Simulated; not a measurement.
C₃H₉Ga⁺, that is GaMe3 with one electron fewer. Charge 1, multiplicity 2. Geometry r2SCAN-D4/def2-SVP; atoms count from 1.

```xyz
13

Ga   -0.2934    0.0257   -0.3480
C     0.7255   -0.8693   -1.7174
H     0.1249   -0.8761   -2.6419
H     0.9411   -1.9045   -1.4109
H     1.6738   -0.3402   -1.8976
C     1.1892   -0.0706    1.4208
H     0.5397   -0.6559    2.0836
H     1.2459    1.0107    1.5965
H     2.0578   -0.5683    0.9797
C    -1.8211    0.9329    0.3925
H    -1.6718    1.2343    1.4380
H    -2.6886    0.2551    0.3266
H    -2.0231    1.8262   -0.2219
```

Question: Estimate the Mulliken populations from the PBE0/def2-TZVP orbitals of the program.

Answer: 
| atom | charge (e) | spin (α − β) |
| --- | --- | --- |
| Ga1 | 0.51 | 0.11 |
| C2 | -0.47 | 0.07 |
| H3 | 0.20 | 0.02 |
| H4 | 0.20 | 0.00 |
| H5 | 0.19 | 0.00 |
| C6 | -0.38 | 0.80 |
| H7 | 0.21 | -0.01 |
| H8 | 0.21 | -0.01 |
| H9 | 0.21 | -0.02 |
| C10 | -0.46 | 0.05 |
| H11 | 0.18 | 0.00 |
| H12 | 0.20 | 0.00 |
| H13 | 0.20 | 0.00 |
Mulliken values and Mayer orders depend strongly on the basis.

Question: Where does the spin sit?

Answer: Summed by element: Ga 0.11, C 0.92, H -0.03, of 1 unpaired in all. Largest on single atoms: C6 0.80, Ga1 0.11, C2 0.07.

Question: And the Mayer bond orders between bonded heavy atoms (over 0.3)?

Answer: Ga1–C2 1.08 (1.93 Å); Ga1–C6 0.44 (2.31 Å); Ga1–C10 1.07 (1.92 Å).
